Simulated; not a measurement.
`[SeH]C1=NCO1` + `[F][InH2]` → `[F][InH][SeH]` + `C1=NCO1`  (formal exchange of groups at the Se–C bond)

Calculated with an electronic-structure code (gas phase, PBE0-D4/def2-TZVP geometries, no zero-point term in ΔE). CBS: MP2 limit from def2 TZ/QZ plus the TZ coupled-cluster correction, frozen cores. Functionals use def2-TZVPP. B3LYP here is the variant with VWN-RPA as its local correlation; programs differ in this. Elements past krypton have def2 core potentials. For In, Se outer-core shells are correlated without core-valence functions, which leaves a few kJ/mol of doubt a bond. Scalar relativity is left out up to krypton. Each species was taken in one conformer, which may not be the lowest.

```tsv
level	ΔE (kJ/mol)	difference from CCSD(T)/CBS
PBE-D4	-135.2	15.2
r2SCAN-D4	-140.9	9.5
PBE0-D4	-141.8	8.6
B3LYP-D4	-140.1	10.3
ωB97X-V	-140.2	10.2
ωB97M-V	-142.0	8.4
B2PLYP	-144.7	5.7
PBE	-137.8	12.6
r2SCAN	-141.6	8.8
PBE0	-144.0	6.4
B3LYP	-144.3	6.1
HF/def2-TZVPP	-160.3	-9.9
MP2/def2-TZVPP	-142.2	8.2
SCS-MP2/def2-TZVPP	-141.6	8.8
CCSD/def2-TZVPP	-145.0	5.4
CCSD(T)/def2-TZVPP	-142.2	8.2
HF/def2-QZVPP	-160.0	-9.6
MP2/def2-QZVPP	-146.8	3.6
SCS-MP2/def2-QZVPP	-145.8	4.6
HF/CBS(def2)	-160.0	-9.6
MP2/CBS(def2)	-150.4	0.0
CCSD/CBS(def2)	-153.1	-2.7
CCSD(T)/CBS	-150.4	0
```

Largest T1 diagnostic among the species: 0.016.

The D4 term adds +4.2 kJ/mol with B3LYP and +2.2 kJ/mol with PBE0; it sums over pairs of atoms, weighted by their polarisabilities, and B3LYP, whose exchange is more repulsive, gets the larger term. From PBE to PBE0 (25 % exact exchange), in def2-TZVPP and without D4, ΔE moves by −6.2 kJ/mol. In def2-TZVPP, CCSD(T) changes the Hartree–Fock value by +18.1 kJ/mol (the triples alone add +2.7 kJ/mol) and MP2 changes it by +18.1 kJ/mol.

CCSD(T)/CBS has its own doubt, a few kJ/mol and more with outer-core shells, so smaller differences from it don't rank the levels.

Wall times of runs on species here (4 to 8 atoms): PBE-D4/def2-TZVPP single point (4 runs), 0.9 to 2.5 s each on 2 to 4 threads; B97M-V/def2-TZVPP single point (3 runs), 2.1 to 11 s each on 2 threads; MP2/def2-QZVPP single point (2 runs), 12 to 18 s each on 2 to 4 threads; PBE0-D4/def2-TZVP vibrational analysis (3 runs), 18 s to 1.9 min each on 2 threads. They ran on AMD EPYC 7R13 or Arm Neoverse V1 (where recorded). Some hosts were shared with other jobs. The program was a development build.
